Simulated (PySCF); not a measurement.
Spectrum to structure. Method used: TDDFT PBE0/def2-SVPD, vertical, gas phase, core orbitals frozen in the response (PySCF). Geometries: GFN2-xTB, one conformer each. Ions are computed without counter-ions or solvent.

```
state  λ (nm)       f
   S1   421.9  0.0062
   S2   351.6   0.169
   S3   282.9   0.204
   S4   254.2   0.016
   S5   239.7   0.048
   S6   233.5   0.010
```

Orbital energies (eV): HOMO-3 -15.44, HOMO-2 -14.21, HOMO-1 -13.57, HOMO -13.27, LUMO -9.28, LUMO+1 -4.80, LUMO+2 -4.71.

Question: Which structure fits?
A. `FC(F)=C(F)[C@@H]1[CH+]C=CC1`
B. `CC#[N+]COC(F)(F)F`
C. `[C@@H](F)(C#C)[C+](C(=C)F)CF`

Answer: C. Its S1 lies at 2.94 eV; the nearest of the others has S1 at 1.59 eV. S1 is HOMO-1→LUMO (74%), HOMO→LUMO (26%). Löwdin shares by element: HOMO carbon 81% or more (atoms not listed hold the other 19%); LUMO carbon 74% or more (atoms not listed hold the other 26%). At the same level the other candidates give, for their lowest levels:
- `FC(F)=C(F)[C@@H]1[CH+]C=CC1`: 780 nm (f 0.009); 243 nm (f 0.151); 227 nm (f 0.032); 218 nm (f 0.003); 213 nm (f 0.025); T1 1.44 eV; HOMO -11.65, LUMO -9.02 eV
- `CC#[N+]COC(F)(F)F`: 207 nm (f 0.000); 187 nm (f 0.039); 167 nm (f 0.000); 160 nm (f 0.004); 157 nm (f 0.003); T1 5.76 eV; HOMO -14.26, LUMO -6.89 eV

The values belong to the conformer `[CH:1]#[C:2][C@@H:3]([F:4])[C+:5]([CH2:6][F:7])[C:8](=[CH2:9])[F:10]`: C2–C3–C5–C6 -99°, C3–C5–C6–F7 168°, C3–C5–C8–C9 179°.
Triplets come from the Tamm–Dancoff approximation.

Run times: 3 timed runs behind this (TDDFT PBE0/def2-SVPD; inputs of 14 to 16 atoms) took 37 to 57 s of wall time each, on one thread of various Arm Neoverse and Intel Xeon processors. The hosts were shared with other jobs.
